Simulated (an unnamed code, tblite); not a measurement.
Removing and adding an electron: Cu(NCMe)Cl (C2H3ClCuN). The state is a singlet with charge 0. Geometry: B3LYP-D4/def2-SVP. The unnamed code, gas phase; energy differences of separate SCF runs; the oxidised species was run as a doublet alone; the reduced species was run as a doublet alone.

```xyz
8

Cu    2.381    1.158   -0.614
N     0.758    0.367   -0.196
C    -0.256   -0.126    0.065
C    -1.529   -0.744    0.394
H    -2.263   -0.541   -0.401
H    -1.911   -0.338    1.344
H    -1.404   -1.833    0.495
Cl    4.224    2.056   -1.087
```

The xTB rows come from tblite. HOMO above LUMO, or a gap near zero within one spin, warns that the state may not be the lowest or that an electron is smeared out.

```json
{"level": "GFN1-xTB", "−HOMO (eV)": "10.80", "vertical IE (eV)": "13.61", "−LUMO (eV)": "7.98", "vertical EA (eV)": "4.54", "HOMO–LUMO gap (eV)": "2.82", "IE − EA (eV)": "9.07", "remarks": "–"}
{"level": "GFN2-xTB", "−HOMO (eV)": "9.69", "vertical IE (eV)": "12.92", "−LUMO (eV)": "7.58", "vertical EA (eV)": "3.82", "HOMO–LUMO gap (eV)": "2.11", "IE − EA (eV)": "9.10", "remarks": "–"}
{"level": "PBE-D4/def2-TZVP", "−HOMO (eV)": "5.33", "vertical IE (eV)": "8.66", "−LUMO (eV)": "1.91", "vertical EA (eV)": "–", "HOMO–LUMO gap (eV)": "3.42", "IE − EA (eV)": "–", "remarks": "gap within one spin near zero (+1 doublet)"}
{"level": "PBE-D4/def2-TZVPD", "−HOMO (eV)": "5.46", "vertical IE (eV)": "–", "−LUMO (eV)": "2.00", "vertical EA (eV)": "-0.14", "HOMO–LUMO gap (eV)": "3.46", "IE − EA (eV)": "–", "remarks": "HOMO above zero (-1 doublet)"}
{"level": "r2SCAN-D4/def2-TZVP", "−HOMO (eV)": "5.49", "vertical IE (eV)": "8.66", "−LUMO (eV)": "1.70", "vertical EA (eV)": "–", "HOMO–LUMO gap (eV)": "3.79", "IE − EA (eV)": "–", "remarks": "–"}
{"level": "r2SCAN-D4/def2-TZVPD", "−HOMO (eV)": "5.58", "vertical IE (eV)": "–", "−LUMO (eV)": "1.78", "vertical EA (eV)": "-0.25", "HOMO–LUMO gap (eV)": "3.80", "IE − EA (eV)": "–", "remarks": "HOMO above zero (-1 doublet)"}
{"level": "PBE0-D4/def2-TZVP", "−HOMO (eV)": "6.58", "vertical IE (eV)": "8.75", "−LUMO (eV)": "0.97", "vertical EA (eV)": "–", "HOMO–LUMO gap (eV)": "5.61", "IE − EA (eV)": "–", "remarks": "–"}
{"level": "PBE0-D4/def2-TZVPD", "−HOMO (eV)": "6.71", "vertical IE (eV)": "–", "−LUMO (eV)": "1.08", "vertical EA (eV)": "-0.20", "HOMO–LUMO gap (eV)": "5.63", "IE − EA (eV)": "–", "remarks": "HOMO above zero (-1 doublet)"}
```

   A HOMO above zero means that the electron is unbound at that level or that self-interaction error raises the level; the energy of removing that electron tells which. Raw xTB energy differences between charge states are shifted by several eV; the methods need an empirical correction for them. A negative affinity means that the extra electron isn't bound; its size then hangs on the basis.

Wall times with 8 atoms in the input: PBE-D4/def2-TZVPD single point in the unnamed code (2 runs), 2.1 to 15 s each on 4 threads; PBE-D4/def2-TZVP single point in the unnamed code (2 runs), 1.6 to 20 s each on 4 threads; PBE0-D4/def2-TZVPD single point in the unnamed code (2 runs), 2.9 to 19 s each on 4 threads; PBE0-D4/def2-TZVP single point in the unnamed code (2 runs), 2.5 to 25 s each on 4 threads; r2SCAN-D4/def2-TZVPD single point in the unnamed code (2 runs), 4.8 to 31 s each on 4 threads; r2SCAN-D4/def2-TZVP single point in the unnamed code (2 runs), 3.8 s to 2.2 min each on 4 threads. They ran on Arm Neoverse V2. The times give a sense of scale, and aren't a controlled comparison. The hosts were shared, so the times are rough. The unnamed code was a development build.
